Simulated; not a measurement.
Gas-phase electronic energies from the program, PBE0-D4/def2-TZVP geometries. CCSD(T)/CBS adds triple-zeta CCSD(T) − MP2 to the extrapolated MP2 energy (def2 sets, frozen cores). This one scheme is used for every species. Functionals use def2-TZVPP. B3LYP here is the variant with VWN-RPA as its local correlation; programs differ in this. Scalar relativity is left out up to krypton. Each species was taken in one conformer, which may not be the lowest.

`C[SiH2][BH][ZnH]` + `CC` → `C[CH2][ZnH]` + `B[SiH2]C`  (formal exchange of groups at a Zn–B bond)

(1) Is it downhill or uphill in electronic energy at CCSD(T)/CBS, and by how much? (An estimate is asked.)

(2) What do these levels give: B3LYP-D4, B2PLYP, B3LYP, MP2/def2-TZVPP, CCSD(T)/def2-TZVPP, HF/def2-QZVPP? (Best estimate.)

Largest T1 diagnostic among the species: 0.014.

Answers

(1) Computed: Uphill: ΔE = +5.1 kcal/mol.

(2) The calculation gave: B3LYP-D4 5.6, B2PLYP 4.7, B3LYP 5.4, MP2/def2-TZVPP 3.5, CCSD(T)/def2-TZVPP 5.0, HF/def2-QZVPP 5.4 kcal/mol.

Wall-clock times of runs on species here (8 to 11 atoms): PBE0-D4/def2-TZVPP single point (4 runs), 0.65 to 4 s each on 2 to 4 threads; CCSD(T)/def2-QZVPP single point, 4.8 min on 2 threads. They ran on Arm Neoverse V1 or Arm Neoverse V2 (where recorded). Some hosts were shared with other jobs. The program was a development build.
